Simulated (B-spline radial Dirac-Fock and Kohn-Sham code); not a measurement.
**Auger decay of the N5 hole in Md³⁺**

System: the Md³⁺ ion in the configuration [Rn] 5f12, inside a Watson sphere of charge -3 and radius 2.4 Å (a model of the Madelung potential; inside it an electron's potential energy is raised by 18.0 eV).

Input of the calculation (task.json; shells as n, l, electrons):

```json
{"items": [{
  "Z": 101,
  "q": 3,
  "cfg": [[1, 0, 2], [2, 0, 2], [2, 1, 6], [3, 0, 2], [3, 1, 6], [3, 2, 10], [4, 0, 2], [4, 1, 6], [4, 2, 10], [4, 3, 14], [5, 0, 2], [5, 1, 6], [5, 2, 10], [5, 3, 12], [6, 0, 2], [6, 1, 6]],
  "A": 258,
  "rrms": 5.8921,
  "watson": [-3, 2.4],
  "do": ["binding", "quiet", "decay"],
  "holes": ["K", "L1", "L2", "L3", "M1", "M2", "M3", "M4", "M5", "N1", "N2", "N3", "N4", "N5", "N6", "N7"]
}]}
```

Launch: `python xray_run.py task.json out`

Level of theory: one-electron (LDA, Dirac) transition rates at Dirac-Fock energies; a B-spline atomic structure program. Kinetic energies are configuration averages from the vacuum level; the two-hole energies are estimated from single-hole states.

| transition | kinetic energy (eV) | width (meV) | share (%) |
| --- | --- | --- | --- |
| N5-N7O2 | – | 964 | 13.9 |
| N5-N6O3 | – | 111 | 1.6 |
| N5-N7O3 | – | 859 | 12.4 |
| N5-N6O4 | – | 58.2 | 0.8 |
| N5-N6O5 | – | 768 | 11.1 |
| N5-O1O3 | 237.3 | 23.1 | 0.3 |
| N5-N7O4 | – | 871 | 12.6 |
| N5-N7O5 | – | 1500 | 21.6 |
| N5-O2O3 | 321.2 | 25.4 | 0.4 |
| N5-N7P1 | – | 182 | 2.6 |
| N5-N7P2 | – | 162 | 2.3 |
| N5-O1O5 | 378.7 | 96.6 | 1.4 |
| N5-N7P3 | – | 122 | 1.8 |
| N5-N7O6 | – | 79.5 | 1.1 |
| N5-N7O7 | – | 130 | 1.9 |
| N5-O2O5 | 464.2 | 93.1 | 1.3 |
| N5-O1O6 | 521.1 | 22.1 | 0.3 |
| N5-O1O7 | 523.6 | 34.5 | 0.5 |
| N5-O3O5 | 568.5 | 119 | 1.7 |
| N5-O4O5 | 694.5 | 122 | 1.8 |
| N5-O5O5 | 710.2 | 135 | 1.9 |
| N5-O5O6 | 852.5 | 92.6 | 1.3 |
| N5-O5O7 | 855.5 | 111 | 1.6 |

A dash stands for an energy that rests on an unreliable hole state.

Coster-Kronig rates are the weakest part of this model and often come out 1.5 to 2.5 times too large. Channels within a few eV of threshold rest on estimated energies and may be closed in reality. The listed channels hold 96 % of the non-radiative rate. Summed by principal shells, of 6.94 eV in all: NNO 77.3 %, NOO 14.4 %, NNP 7.3 %, NOP 1.0 %.
